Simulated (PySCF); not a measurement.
The aim was a calculation of F3Ti (SMILES [F][Ti]([F])[F]), doublet, geometry from GFN2-xTB (such geometries of metal compounds can be far from the true shape) with HF/def2-SV(P) (PySCF).

The PySCF input:
```python
from pyscf import gto, scf

mol = gto.M(
    atom='''
Ti    0.00000000   -0.00000000   -0.00000000
F    -1.44890707   -0.87306393    0.07165357
Ff     0.02042256    1.55241999   -0.67548625
F     1.42848452   -0.67935606    0.60383267
''',
    basis='def2-sv(p)',
    spin=1,
    verbose=4,
)

mf = scf.UHF(mol)
mf.kernel()
```

The log (banner, timings and long lists left out):

```
Traceback (most recent call last):
  File "input.py", line 3, in <module>
  File "site-packages/pyscf/gto/mole.py", line 119, in M
  File "site-packages/pyscf/gto/mole.py", line 2558, in build
  File "site-packages/pyscf/gto/mole.py", line 394, in format_atom
  File "site-packages/pyscf/gto/mole.py", line 394, in <listcomp>
  File "site-packages/pyscf/gto/mole.py", line 373, in str2atm
  File "site-packages/pyscf/data/elements.py", line 1218, in _atom_symbol
RuntimeError: Unsupported atom symbol FF
```

Task: Diagnose this run.

Result: The element symbol of atom 3 was typed as Ff. The program stops before any SCF cycle: `RuntimeError: Unsupported atom symbol FF`. Mend: type F.
```diff
-Ff     0.02042256    1.55241999   -0.67548625
+F     0.02042256    1.55241999   -0.67548625
```
The mended run converges to -1146.56309 Eh.
